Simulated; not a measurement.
Reaction (cleavage of the B–Si bond): `CB[Si](F)(F)F` + `BNC` → `BN(C)BC` + `F[SiH](F)F`

Calculated with an electronic-structure code (gas phase, PBE0-D4/def2-TZVP geometries, no zero-point term in ΔE). CCSD(T)/CBS adds triple-zeta CCSD(T) − MP2 to the extrapolated MP2 energy (def2 sets, frozen cores). DFT in def2-TZVPP. B3LYP here is the variant with VWN-RPA as its local correlation; programs differ in this. Each species was taken in one conformer, which may not be the lowest.

```csv
level,ΔE (kJ/mol),difference from CCSD(T)/CBS
PBE-D4,-99.2,20.0
r2SCAN-D4,-110.6,8.6
PBE0-D4,-105.7,13.5
B3LYP-D4,-110.1,9.1
ωB97X-V,-110.0,9.2
ωB97M-V,-116.0,3.2
B2PLYP,-115.9,3.3
PBE,-97.2,22.0
r2SCAN,-109.9,9.3
PBE0,-104.1,15.1
B3LYP,-107.0,12.2
HF/def2-TZVPP,-119.9,-0.7
MP2/def2-TZVPP,-129.4,-10.2
SCS-MP2/def2-TZVPP,-126.3,-7.1
CCSD/def2-TZVPP,-119.0,0.2
CCSD(T)/def2-TZVPP,-120.0,-0.8
HF/def2-QZVPP,-121.4,-2.2
MP2/def2-QZVPP,-129.4,-10.2
SCS-MP2/def2-QZVPP,-126.2,-7.0
HF/CBS(def2),-121.6,-2.4
MP2/CBS(def2),-128.6,-9.4
CCSD/CBS(def2),-118.1,1.1
CCSD(T)/CBS,-119.2,0
```

Largest T1 diagnostic among the species: 0.012.

The D4 term adds −3.0 kJ/mol with B3LYP and −1.6 kJ/mol with PBE0; it sums over pairs of atoms, weighted by their polarisabilities, and B3LYP, whose exchange is more repulsive, gets the larger term. From PBE to PBE0 (25 % exact exchange), in def2-TZVPP and without D4, ΔE moves by −6.9 kJ/mol.

CCSD(T)/CBS has its own doubt, a few kJ/mol and more with outer-core shells, so smaller differences from it don't rank the levels.

Wall times of runs on species here (5 to 14 atoms): PBE-D4/def2-TZVPP single point (4 runs), 0.9 to 3 s each; r2SCAN-D4/def2-TZVPP single point (4 runs), 1.5 to 5 s each; MP2/def2-QZVPP single point (4 runs), 4.6 to 29 s each; CCSD(T)/def2-TZVPP single point (4 runs), 10 s to 3.6 min each. They ran on 2 to 4 threads of Arm Neoverse V1 or Arm Neoverse V2 (where recorded). Some hosts were shared with other jobs. The program was a development build.
